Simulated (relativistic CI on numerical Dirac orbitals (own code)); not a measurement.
# Forbidden lines of Cm36+

Computed by Dirac-Coulomb-Breit CI, orbitals from a KLI potential per configuration, model QED (radiative potential, 1s self-energy scaled to tabulated hydrogen-like ionisation energies), unscaled Slater integrals (own radial code, finite nucleus).

Configuration list (outside the closed core [Ar] 3d10 4s2): 4p6.4d10.4f14, 4p6.4d10.4f13.5s, 4p6.4d10.4f12.5s2, 4p6.4d10.4f13.5p, 4p6.4d10.4f12.5s.5p, 4p6.4d10.4f13.5d, 4p6.4d10.4f12.5p2, 4p6.4d10.4f12.5s.5d, 4p6.4d9.4f14.5s, 4p6.4d9.4f13.5s2, 4p6.4d10.4f12.5p.5d, 4p6.4d10.4f13.5f, 4p6.4d9.4f13.5s.5p, 4p6.4d9.4f14.5p, 4p6.4d10.4f13.6s, 4p6.4d10.4f12.5d2, 4p6.4d10.4f13.5g, 4p6.4d9.4f13.5p2, 4p6.4d10.4f13.6p, 4p6.4d9.4f13.5s.5d, 4p6.4d8.4f14.5s2, 4p6.4d10.4f13.6d, 4p5.4d10.4f13.5s2, 4p6.4d9.4f14.5d, 4p6.4d9.4f13.5p.5d, 4p6.4d10.4f13.6f, 4p6.4d8.4f14.5s.5p, 4p5.4d10.4f14.5s, 4p5.4d10.4f13.5s.5p, 4p6.4d10.4f13.7s, 4p6.4d10.4f13.7p, 4p6.4d9.4f14.5f, 4p6.4d9.4f13.5d2, 4p6.4d8.4f14.5p2, 4p5.4d10.4f13.5p2, 4p6.4d8.4f14.5s.5d. Levels of other configurations are missing.

| λ vac (Å) | Lower | Upper | Type | A (s⁻¹) | gf | Branching (%) |
| --- | --- | --- | --- | --- | --- | --- |
| 31.327 | 4p6.4d10.4f13.5s 3F°_4 [2] | 4p6.4d10.4f12.5s.5p 3P°_2 [120] | E2 | 6.60e+07 | 4.85e-05 | 3.6 |
| 31.703 | 4p6.4d10.4f13.5s 3F°_4 [2] | 4p6.4d10.4f12.5s.5p 3H°_6 [113] | E2 | 8.03e+06 | 1.57e-05 | 2.4 |
| 31.770 | 4p6.4d10.4f13.5s 3F°_4 [2] | 4p6.4d10.4f12.5s.5p 3F°_4 [110] | E2 | 5.10e+07 | 6.94e-05 | 3.1 |
| 31.921 | 4p6.4d10.4f13.5s 1F°_3 [3] | 4p6.4d10.4f12.5s.5p 3G°_4 [107] | E2 | 1.11e+08 | 1.53e-04 | 7.4 |
| 38.721 | 4p6.4d10.4f13.5s 3F°_2 [4] | 4p6.4d10.4f12.5s.5p 3P°_0 [97] | E2 | 3.54e+07 | 7.96e-06 | 2.5 |
| 76.186 | 4p6.4d10.4f13.5p 3G_4 [7] | 4p6.4d10.4f12.5s2 1I_6 [26] | E2 | 3.48e+03 | 3.94e-08 | n/a |
| 123.05 | 4p6.4d10.4f12.5s.5p 5G°_6 [31] | 4p6.4d10.4f12.5s.5p 5I°_8 [102] | E2 | 6.96e+05 | 2.68e-05 | 12.7 |
| 123.30 | 4p6.4d10.4f12.5s.5p 3K°_6 [62] | 4p6.4d10.4f12.5s.5p 3K°_8 [155] | E2 | 4.24e+05 | 1.64e-05 | 7.8 |
| 123.82 | 4p6.4d10.4f12.5s.5p 3D°_1 [42] | 4p6.4d10.4f12.5s.5p 3P°_0 [124] | M1 | 4.53e+06 | 1.04e-05 | 4.8 |
| 129.71 | 4p6.4d10.4f12.5s.5p 3H°_6 [70] | 4p6.4d10.4f12.5s.5p 3K°_8 [155] | E2 | 3.42e+05 | 1.46e-05 | 6.3 |
| 130.27 | 4p6.4d10.4f12.5s.5p 3K°_7 [71] | 4p6.4d10.4f12.5s.5p 3K°_8 [155] | E2 | 2.33e+05 | 1.01e-05 | 4.3 |
| 130.27 | 4p6.4d10.4f12.5s.5p 3K°_7 [71] | 4p6.4d10.4f12.5s.5p 3K°_8 [155] | M1 | 4.36e+06 | 1.88e-04 | 80.0 |
| 130.33 | 4p6.4d10.4f12.5s.5p 3I°_7 [33] | 4p6.4d10.4f12.5s.5p 5I°_8 [102] | E2 | 2.46e+05 | 1.07e-05 | 4.5 |
| 130.33 | 4p6.4d10.4f12.5s.5p 3I°_7 [33] | 4p6.4d10.4f12.5s.5p 5I°_8 [102] | M1 | 4.32e+06 | 1.87e-04 | 79.2 |
| 130.77 | 4p6.4d10.4f12.5s.5p 3I°_6 [34] | 4p6.4d10.4f12.5s.5p 5I°_8 [102] | E2 | 1.84e+05 | 8.02e-06 | 3.4 |
| 516.65 | 4p6.4d10.4f12.5s2 3H_6 [18] | 4p6.4d10.4f12.5s2 1I_6 [26] | M1 | 1.10e+04 | 5.70e-06 | n/a |
| 537.90 | 4p6.4d10.4f12.5s2 3P_1 [27] | 4p6.4d10.4f12.5s2 1S_0 [30] | M1 | 1.19e+05 | 5.15e-06 | n/a |
| 785.40 | 4p6.4d10.4f13.5s 3F°_4 [2] | 4p6.4d10.4f13.5s 3F°_3 [5] | M1 | 2.74e+04 | 1.77e-05 | 96.6 |
| 863.97 | 4p6.4d10.4f12.5s2 3H_6 [18] | 4p6.4d10.4f12.5s2 3H_5 [21] | M1 | 3.89e+04 | 4.78e-05 | 75.9 |
| 882.21 | 4p6.4d10.4f13.5s 1F°_3 [3] | 4p6.4d10.4f13.5s 3F°_2 [4] | M1 | 2.54e+04 | 1.48e-05 | 100.0 |

Terms are leading LS components. Brackets give the number of a level in order of energy, since labels repeat. The list gives strong lines, with weight on those to low levels, among the lowest 400 of 5164 levels, so that lines to higher ones, which can be the strongest, are missing. Levels whose partners in the same complex of configurations lie outside the list can be far off, and so can their lines. Rates are taken at the computed energies, electric ones in the length gauge.

At this charge energies of transitions that change n are usually good to better than 1 %, and those within a shell (Δn = 0) to a few per cent.

(1) From the table, what is the radiative lifetime of 4p6.4d10.4f12.5s.5p 5I°_8?

## Answers

(1) The listed rates from this level add up to about 5.45e+06 s⁻¹, 100 % of its decay; with all channels τ = 1.83e-07 s.

LS names give the leading component of a level, which can be under half, so a name can repeat, a term be missing and a line seem to break the LS rules.

Cost: the run behind this took 12 s (wall time) on one thread (processor not recorded).
